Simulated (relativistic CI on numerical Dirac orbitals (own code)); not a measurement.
# No47+: computed level list

Calculated at this level of theory: Dirac-Coulomb-Breit CI, orbitals from a KLI potential per configuration, a model potential for QED, unscaled Slater integrals (own radial code, finite nucleus).

Configuration list (outside the closed core [Ar] 3d10): 4s²4p⁶4d¹⁰4f⁹, 4s²4p⁶4d⁹4f¹⁰, 4s²4p⁵4d¹⁰4f¹⁰, 4s²4p⁶4d¹⁰4f⁷5s², 4s4p⁶4d¹⁰4f¹⁰, 4p⁶4d¹⁰4f¹¹, 4p⁶4d¹⁰4f¹⁰5s, 4p⁶4d¹⁰4f⁹5s². Levels of other configurations are missing.

The lowest level is 4s²4p⁶4d¹⁰4f⁹ ⁴I°15/2, with 39 % of that term; Hund's rules for 4s²4p⁶4d¹⁰4f⁹ give ⁶H° with J = 15/2, of which the calculation keeps J, while another term leads.

| No. | Configuration | Term | J | E (cm⁻¹) | % | Next component (%) | Lifetime (s) | jj configuration (%) |
| --- | --- | --- | --- | --- | --- | --- | --- | --- |
| 1 | 4s²4p⁶4d¹⁰4f⁹ | ⁴I° | 15/2 | 0 | 39 | 32 ⁶H° |  | 4f7/2^3 (94) |
| 2 | 4s²4p⁶4d¹⁰4f⁹ | ⁴F° | 9/2 | 37044 | 36 | 22 ²G° |  | 4f7/2^3 (95) |
| 3 | 4s²4p⁶4d¹⁰4f⁹ | ⁴G° | 11/2 | 50933 | 40 | 21 ²H° | 6.35e+00 | 4f7/2^3 (91) |
| 4 | 4s²4p⁶4d¹⁰4f⁹ | ²P° | 3/2 | 68730 | 27 | 25 ⁴D° |  | 4f7/2^3 (96) |
| 5 | 4s²4p⁶4d¹⁰4f⁹ | ²D° | 5/2 | 114544 | 28 | 22 ²F° | 3.85e-02 | 4f7/2^3 (90) |
| 6 | 4s²4p⁶4d¹⁰4f⁹ | ²F° | 7/2 | 132995 | 30 | 21 ⁴D° | 7.03e-02 | 4f7/2^3 (79) |
| 7 | 4s²4p⁶4d¹⁰4f⁹ | ⁶H° | 13/2 | 164284 | 56 | 30 ⁴I° | 6.33e-06 | 4f5/2^5 4f7/2^4 (94) |
| 8 | 4s²4p⁶4d¹⁰4f⁹ | ⁶H° | 15/2 | 176618 | 40 | 22 ²L° | 7.49e-06 | 4f5/2^5 4f7/2^4 (92) |
| 9 | 4s²4p⁶4d¹⁰4f⁹ | ⁶F° | 11/2 | 190190 | 41 | 28 ⁴G° | 1.54e-05 | 4f5/2^5 4f7/2^4 (92) |
| 10 | 4s²4p⁶4d¹⁰4f⁹ | ⁴F° | 7/2 | 196750 | 33 | 24 ⁴G° | 6.52e-06 | 4f5/2^5 4f7/2^4 (96) |
| 11 | 4s²4p⁶4d¹⁰4f⁹ | ⁶F° | 9/2 | 199965 | 27 | 24 ⁴G° | 7.04e-06 | 4f5/2^5 4f7/2^4 (93) |
| 12 | 4s²4p⁶4d¹⁰4f⁹ | ⁴K° | 17/2 | 208612 | 46 | 24 ⁴L° | 3.22e-05 | 4f5/2^5 4f7/2^4 (100) |
| 13 | 4s²4p⁶4d¹⁰4f⁹ | ⁴M° | 21/2 | 213579 | 55 | 37 ²N° |  | 4f5/2^5 4f7/2^4 (98) |
| 14 | 4s²4p⁶4d¹⁰4f⁹ | ⁴L° | 19/2 | 216704 | 49 | 27 ²M° | 1.82e-01 | 4f5/2^5 4f7/2^4 (99) |
| 15 | 4s²4p⁶4d¹⁰4f⁹ | ⁴D° | 1/2 | 217497 | 52 | 24 ⁶F° | 7.70e-06 | 4f5/2^5 4f7/2^4 (97) |
| 16 | 4s²4p⁶4d¹⁰4f⁹ | ⁴D° | 5/2 | 222941 | 42 | 28 ⁶F° | 1.18e-05 | 4f5/2^5 4f7/2^4 (94) |
| 17 | 4s²4p⁶4d¹⁰4f⁹ | ⁴H° | 13/2 | 240284 | 33 | 21 ²I° | 2.06e-05 | 4f5/2^5 4f7/2^4 (96) |
| 18 | 4s²4p⁶4d¹⁰4f⁹ | ²I° | 11/2 | 245399 | 24 | 22 ⁴G° | 9.87e-06 | 4f5/2^5 4f7/2^4 (90) |
| 19 | 4s²4p⁶4d¹⁰4f⁹ | ²H° | 9/2 | 248054 | 26 | 20 ⁴F° | 8.87e-06 | 4f5/2^5 4f7/2^4 (91) |
| 20 | 4s²4p⁶4d¹⁰4f⁹ | ⁴G° | 5/2 | 252167 | 26 | 20 ⁴P° | 9.24e-06 | 4f5/2^5 4f7/2^4 (89) |
| 21 | 4s²4p⁶4d¹⁰4f⁹ | ⁴P° | 3/2 | 259527 | 32 | 20 ⁴F° | 8.74e-06 | 4f5/2^5 4f7/2^4 (96) |
| 22 | 4s²4p⁶4d¹⁰4f⁹ | ²K° | 15/2 | 260041 | 41 | 21 ⁴I° | 4.14e-04 | 4f5/2^5 4f7/2^4 (97) |
| 23 | 4s²4p⁶4d¹⁰4f⁹ | ²H° | 9/2 | 268513 | 37 | 29 ²G° | 9.75e-05 | 4f5/2^5 4f7/2^4 (97) |
| 24 | 4s²4p⁶4d¹⁰4f⁹ | ²F° | 7/2 | 269054 | 24 | 22 ⁶P° | 3.12e-05 | 4f5/2^5 4f7/2^4 (85) |
| 25 | 4s²4p⁶4d¹⁰4f⁹ | ²D° | 3/2 | 276818 | 37 | 31 ⁴F° | 6.15e-05 | 4f5/2^5 4f7/2^4 (94) |
| 26 | 4s²4p⁶4d¹⁰4f⁹ | ²F° | 5/2 | 278038 | 33 | 22 ⁴F° | 6.88e-05 | 4f5/2^5 4f7/2^4 (96) |
| 27 | 4s²4p⁶4d¹⁰4f⁹ | ⁴G° | 7/2 | 281869 | 30 | 16 ²F° | 1.53e-05 | 4f5/2^5 4f7/2^4 (91) |
| 28 | 4s²4p⁶4d¹⁰4f⁹ | ²H° | 11/2 | 286093 | 31 | 20 ⁴I° | 3.75e-05 | 4f5/2^5 4f7/2^4 (88) |
| 29 | 4s²4p⁶4d¹⁰4f⁹ | ²I° | 13/2 | 294505 | 42 | 19 ²K° | 2.35e-05 | 4f5/2^5 4f7/2^4 (95) |
| 30 | 4s²4p⁶4d¹⁰4f⁹ | ²L° | 17/2 | 318233 | 43 | 21 ⁴K° | 2.81e-04 | 4f5/2^5 4f7/2^4 (85) |
| 31 | 4s²4p⁶4d¹⁰4f⁹ | ²H° | 11/2 | 331888 | 27 | 20 ⁴H° | 1.51e-05 | 4f5/2^5 4f7/2^4 (77) |
| 32 | 4s²4p⁶4d¹⁰4f⁹ | ²G° | 7/2 | 333885 | 29 | 20 ⁴H° | 1.47e-05 | 4f5/2^5 4f7/2^4 (77) |
| 33 | 4s²4p⁶4d¹⁰4f⁹ | ⁴I° | 13/2 | 335094 | 30 | 26 ²K° | 6.03e-05 | 4f5/2^5 4f7/2^4 (87) |
| 34 | 4s²4p⁶4d¹⁰4f⁹ | ⁴G° | 9/2 | 341712 | 39 | 18 ⁴F° | 1.24e-05 | 4f5/2^5 4f7/2^4 (88) |
| 35 | 4s²4p⁶4d¹⁰4f⁹ | ²K° | 15/2 | 351570 | 36 | 32 ⁴K° | 3.98e-05 | 4f5/2^5 4f7/2^4 (82) |
| 36 | 4s²4p⁶4d¹⁰4f⁹ | ⁶H° | 11/2 | 354400 | 45 | 26 ⁴G° | 3.68e-06 | 4f5/2^4 4f7/2^5 (80) |
| 37 | 4s²4p⁶4d¹⁰4f⁹ | ²H° | 9/2 | 355607 | 40 | 19 ²G° | 8.76e-05 | 4f5/2^5 4f7/2^4 (86) |
| 38 | 4s²4p⁶4d¹⁰4f⁹ | ⁴D° | 5/2 | 357962 | 28 | 21 ⁴F° | 9.23e-06 | 4f5/2^5 4f7/2^4 (69) |
| 39 | 4s²4p⁶4d¹⁰4f⁹ | ⁴F° | 7/2 | 360478 | 29 | 24 ⁴D° | 3.02e-05 | 4f5/2^5 4f7/2^4 (84) |
| 40 | 4s²4p⁶4d¹⁰4f⁹ | ⁶F° | 9/2 | 364523 | 37 | 26 ⁶H° | 3.80e-06 | 4f5/2^4 4f7/2^5 (92) |
| 41 | 4s²4p⁶4d¹⁰4f⁹ | ⁴P° | 3/2 | 368436 | 24 | 22 ²D° | 7.94e-06 | 4f5/2^5 4f7/2^4 (90) |
| 42 | 4s²4p⁶4d¹⁰4f⁹ | ²F° | 5/2 | 369385 | 35 | 15 ⁴G° | 1.30e-05 | 4f5/2^5 4f7/2^4 (74) |
| 43 | 4s²4p⁶4d¹⁰4f⁹ | ⁴I° | 15/2 | 373537 | 26 | 23 ⁴M° | 3.91e-06 | 4f5/2^4 4f7/2^5 (90) |
| 44 | 4s²4p⁶4d¹⁰4f⁹ | ²F° | 7/2 | 379586 | 31 | 30 ⁶F° | 3.38e-06 | 4f5/2^4 4f7/2^5 (90) |
| 45 | 4s²4p⁶4d¹⁰4f⁹ | ⁶H° | 13/2 | 381871 | 29 | 20 ²I° | 4.08e-06 | 4f5/2^4 4f7/2^5 (86) |
| 46 | 4s²4p⁶4d¹⁰4f⁹ | ⁶F° | 3/2 | 382054 | 45 | 15 ⁴P° | 5.59e-06 | 4f5/2^4 4f7/2^5 (68) |
| 47 | 4s²4p⁶4d¹⁰4f⁹ | ²I° | 11/2 | 384339 | 32 | 26 ⁴H° | 7.79e-05 | 4f5/2^5 4f7/2^4 (83) |
| 48 | 4s²4p⁶4d¹⁰4f⁹ | ⁴K° | 17/2 | 390107 | 42 | 41 ⁴M° | 6.56e-06 | 4f5/2^4 4f7/2^5 (99) |
| 49 | 4s²4p⁶4d¹⁰4f⁹ | ⁴F° | 5/2 | 391731 | 21 | 14 ²F° | 3.78e-06 | 4f5/2^4 4f7/2^5 (76) |
| 50 | 4s²4p⁶4d¹⁰4f⁹ | ⁴M° | 19/2 | 392295 | 70 | 13 ²M° | 7.73e-06 | 4f5/2^4 4f7/2^5 (98) |
| 51 | 4s²4p⁶4d¹⁰4f⁹ | ²I° | 13/2 | 399181 | 42 | 31 ⁴I° | 5.23e-05 | 4f5/2^5 4f7/2^4 (90) |
| 52 | 4s²4p⁶4d¹⁰4f⁹ | ⁴P° | 1/2 | 406479 | 54 | 22 ⁶F° | 6.12e-06 | 4f5/2^4 4f7/2^5 (76) |
| 53 | 4s²4p⁶4d¹⁰4f⁹ | ²P° | 3/2 | 406617 | 28 | 23 ²D° | 1.06e-05 | 4f5/2^5 4f7/2^4 (64) |
| 54 | 4s²4p⁶4d¹⁰4f⁹ | ²O° | 21/2 | 414612 | 42 | 37 ⁴M° | 9.94e-06 | 4f5/2^4 4f7/2^5 (97) |
| 55 | 4s²4p⁶4d¹⁰4f⁹ | ⁶P° | 7/2 | 414646 | 28 | 27 ⁴F° | 7.84e-06 | 4f5/2^4 4f7/2^5 (83) |
| 56 | 4s²4p⁶4d¹⁰4f⁹ | ⁴K° | 15/2 | 417001 | 38 | 21 ⁴I° | 6.32e-06 | 4f5/2^4 4f7/2^5 (94) |
| 57 | 4s²4p⁶4d¹⁰4f⁹ | ⁴G° | 11/2 | 418532 | 25 | 22 ²H° | 4.82e-06 | 4f5/2^4 4f7/2^5 (85) |
| 58 | 4s²4p⁶4d¹⁰4f⁹ | ²M° | 19/2 | 418690 | 36 | 32 ⁴L° | 9.05e-06 | 4f5/2^4 4f7/2^5 (99) |
| 59 | 4s²4p⁶4d¹⁰4f⁹ | ⁶P° | 5/2 | 419388 | 23 | 21 ⁴F° | 4.54e-06 | 4f5/2^4 4f7/2^5 (82) |
| 60 | 4s²4p⁶4d¹⁰4f⁹ | ²P° | 1/2 | 419458 | 46 | 33 ⁴D° | 1.97e-05 | 4f5/2^5 4f7/2^4 (69) |
| 61 | 4s²4p⁶4d¹⁰4f⁹ | ²G° | 7/2 | 422038 | 36 | 24 ⁴F° | 1.28e-05 | 4f5/2^5 4f7/2^4 (52) |
| 62 | 4s²4p⁶4d¹⁰4f⁹ | ⁴I° | 13/2 | 422367 | 27 | 22 ⁴H° | 6.56e-06 | 4f5/2^4 4f7/2^5 (93) |
| 63 | 4s²4p⁶4d¹⁰4f⁹ | ⁴I° | 9/2 | 424034 | 24 | 21 ²G° | 6.22e-06 | 4f5/2^4 4f7/2^5 (83) |
| 64 | 4s²4p⁶4d¹⁰4f⁹ | ²H° | 9/2 | 433879 | 41 | 19 ⁴G° | 2.33e-05 | 4f5/2^5 4f7/2^4 (74) |
| 65 | 4s²4p⁶4d¹⁰4f⁹ | ⁶P° | 3/2 | 437053 | 41 | 24 ²D° | 4.97e-06 | 4f5/2^4 4f7/2^5 (96) |
| 66 | 4s²4p⁶4d¹⁰4f⁹ | ²L° | 17/2 | 438768 | 47 | 33 ²M° | 1.44e-05 | 4f5/2^4 4f7/2^5 (94) |
| 67 | 4s²4p⁶4d¹⁰4f⁹ | ⁴K° | 11/2 | 439308 | 26 | 23 ²H° | 5.52e-06 | 4f5/2^4 4f7/2^5 (93) |
| 68 | 4s²4p⁶4d¹⁰4f⁹ | ⁴G° | 5/2 | 440946 | 43 | 28 ⁴F° | 6.92e-06 | 4f5/2^4 4f7/2^5 (94) |
| 69 | 4s²4p⁶4d¹⁰4f⁹ | ⁴F° | 9/2 | 442038 | 29 | 23 ⁴I° | 7.47e-06 | 4f5/2^4 4f7/2^5 (92) |
| 70 | 4s²4p⁶4d¹⁰4f⁹ | ⁴I° | 11/2 | 446204 | 28 | 23 ²H° | 7.80e-06 | 4f5/2^4 4f7/2^5 (91) |

Energies count from the lowest computed level; ° marks odd parity; lifetimes are radiative, by E1, M1, E2, M2 decay to levels of this space only; some are left blank where a channel outside the calculation adds to the decay or the decay crosses a small, uncertain gap. Filled j subshells are mostly left out of the jj labels.

The mean weight of the leading LS term, summed over parents, in these 70 levels is 36 %, and that of the leading jj configuration (from the same eigenvectors) 88 %, so jj coupling describes them better and the LS labels are nominal.

At this charge energies of transitions that change n are usually good to better than 1 %, and those within a shell (Δn = 0) to a few per cent.

LS names give the leading component of a level, which can be under half, so a name can repeat, a term be missing and a line seem to break the LS rules.

Timing: the calculation behind this took 2.8 s (wall time) on one thread (processor not recorded).
